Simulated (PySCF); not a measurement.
Geometry (Å), atoms numbered from 1 in this order:
```xyz
22

C    -3.0863   -1.1132    0.1929
C    -2.3965   -1.2346   -1.1629
Si   -1.6898    0.3950   -1.7824
Cl   -0.6058    0.0285   -3.5297
Si   -0.1242    1.2780   -0.2821
Si    1.4597   -0.4072    0.1052
N     2.5692    0.1246    1.3245
C     3.7797   -0.5734    1.6880
H    -3.9118   -0.3834    0.1697
H    -3.5106   -2.0761    0.5167
H    -2.3837   -0.7872    0.9769
H    -1.5644   -1.9576   -1.1158
H    -3.0910   -1.6141   -1.9320
H    -2.7865    1.3508   -2.1270
H     0.5138    2.4964   -0.8707
H    -0.7830    1.6678    1.0087
H     0.6968   -1.6688    0.4268
H     2.2228   -0.6983   -1.1479
H     2.2017    0.7170    2.0604
H     4.2009   -1.0755    0.8023
H     3.6384   -1.3502    2.4650
H     4.5509    0.1265    2.0520
```

Geometry: PBE0-D3(BJ)/def2-SVP; GIAO absolute shieldings from PySCF 2.14.0 with density-fitted response routines, gas phase, non-relativistic, averaged over equivalent atoms.

At KT3/pcSseg-1 (234 basis functions, 2.1 min wall time on 1 thread of an x86-64 server CPU, shared host):
```csv
atoms,σ (ppm)
C8,146.0
C2,166.8
C1,172.2
Si3,353.6
Si6,412.8
Si5,475.8
Cl4,965.6
N7,247.3
H14,26.04
H17,26.23
H18,26.47
H15,28.03
H16,28.05
H20/H21/H22,28.54
H13,30.04
H12,30.36
H9/H10/H11,30.36
H19,31.92
```

Problem. Predict the values at PBE0/pcSseg-1 on the same geometry.

Solution. 
```
      atoms  σ at PBE0/pcSseg-1  change
         C8               149.8    +3.8
         C2               171.5    +4.7
         C1               176.1    +3.9
        Si3               338.0   -15.6
        Si6               400.2   -12.6
        Si5               467.5    -8.3
        Cl4               979.2   +13.6
         N7               258.2   +10.9
        H14               25.91   -0.13
        H17               26.22   -0.01
        H18               26.32   -0.15
        H15               27.85   -0.18
        H16               27.92   -0.13
H20/H21/H22               28.56   +0.02
        H13               30.07   +0.03
        H12               30.42   +0.06
 H9/H10/H11               30.35   -0.01
        H19               31.94   +0.02
```

The largest change is at Si3 (silicon bonded to C, Cl, Si, H). Cost: 234 basis functions, 77 s wall time on 1 thread of an x86-64 server CPU, shared host. The order of the carbon signals is the same at both levels.
